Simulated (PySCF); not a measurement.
# Telling isomers of C₇H₇NP₂ apart by NMR

- σ from GIAO-PBE0/pcSseg-1
- GFN2-xTB geometry
- run in PySCF 2.14
- fast rotation and ring inversion assumed for equivalent nuclei, no relativistic terms, in vacuum, a single conformation

Scale: 1H (31.72 ppm), 13C (186.93 ppm) vs TMS (reference shieldings calculated alike). Splittings of carbon signals by F and P are missing where no couplings were computed. Where no couplings were computed, multiplicities follow the n + 1 count of equivalent neighbours, and m marks all less simple cases (inequivalent or close neighbours, rings, F or P nearby). Shifts are as computed. Against solution values, carbons near 30 ppm lie about +3 ppm off and those near 130 ppm about +5 ppm. Of 1211 compounds with measured shifts, 218 miss one by over three times the rms of a fit or turn the order of signals round; such compounds aren't used in these exercises.

(1) Tabulate the signals of `C=C/P=P/c1ccncc1`, `Cc1cpc(C)c(C#N)p1` and their relative energies.

(2) What is the quickest way to tell C=C/P=P/c1ccncc1 from Cc1cpc(C)c(C#N)p1?

Results:

(1) 
| SMILES | carbon types | δC | δH | E rel. (kcal/mol) |
| --- | --- | --- | --- | --- |
| C=C/P=P/c1ccncc1 | 1×C 5×CH 1×CH2 | 159.3, 157.4, 155.8, 143.8, 128.3 | 9.08 (m, 2H), 8.47 (m, 1H), 8.03 (m, 2H), 6.96 (m, 1H), 6.57 (m, 1H) | 3.5 |
| Cc1cpc(C)c(C#N)p1 | 4×C 1×CH 2×CH3 | 185.8, 180.6, 169.7, 150.3, 123.6, 29.8, 28.8 | 9.57 (m, 1H), 3.25 (m, 3H), 3.02 (m, 3H) | 0.0 |

Energies are electronic energies at PBE0/pcSseg-1 on these geometries, without zero-point or thermal terms, each for the one conformer computed, which needn't be the lowest.

(2) Count the carbon signals: 5 against 7. The first has a terminal =CH2 carbon at 143.8 ppm, the second a methyl carbon on an aromatic ring (CH3) at 29.8 ppm. Their most deshielded carbons lie at 159.3 and 185.8 ppm. In the proton spectra the most deshielded non-exchanging signals are 9.08 (m, 2H) and 9.57 (m, 1H).

Of two timed runs behind this (PBE0/pcSseg-1 NMR shielding; inputs of 17 atoms), the shorter took 68 s of wall time and the longer 75 s, on one thread of Arm Neoverse V1 or Intel Xeon Platinum 8488C. The hosts were shared, so the times are rough.
